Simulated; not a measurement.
Results of a calculation; reference values are marked as such.
Species: Md2+. Configuration: [Rn] 5f13. Code: a radial shooting solver on a logarithmic mesh with Libxc functionals. Model: scalar-relativistic Kohn-Sham, PBE, spin-polarised, spherical densities, finite nucleus; open shells are filled with parallel spins first (spin-orbit coupling, left out, can overturn this in heavy ions); Fermi nuclear charge, rms radius 5.89 fm (estimated from 0.836 A^(1/3) + 0.57 fm).

Local quantities along the radius. ELF = 1/(1 + alpha^2) is the electron localisation function; alpha = (tau - tau_W)/tau_unif compares the Pauli kinetic energy density with that of the uniform gas (summed over spins). tau is taken from the large components.

```
   r/bohr * ELF (the largest magnitude, 1, reaches the edge; | marks zero)
0.0005839 |                                                      *
0.0007977 |                                                      *
  0.00109 |                                                      *
 0.001501 |                                                      *
  0.00205 |                                                      *
 0.002801 |                                                      *
 0.003857 |                                                      *
  0.00527 |                                                     *
 0.007199 |                                                  *
 0.009914 |                                       *
  0.01354 |                      *
   0.0185 |                  *
  0.02548 |                                *
  0.03481 |                                        *
  0.04756 |                                *
  0.06549 |                  *
  0.08948 |                               *
   0.1222 |                                    *
   0.1683 |                 *
     0.23 |                                *
   0.3142 |                                    *
   0.4327 |               *
   0.5911 |                                *
   0.8075 |                             *
    1.112 |                        *
    1.519 |                            *
    2.076 |                   *
    2.858 |  *
    3.905 *
    5.335 *
```

On this mesh the ELF has minima near r = 0.016, 0.065, 0.17, 0.43, 1.1 bohr, which separate the shells, and maxima near 0.035 (0.75), 0.11 (0.69), 0.27 (0.71), 0.69 (0.63), 1.5 (0.52).

Timing: the calculation behind this took 0.51 s (wall time) on one thread (processor not recorded).
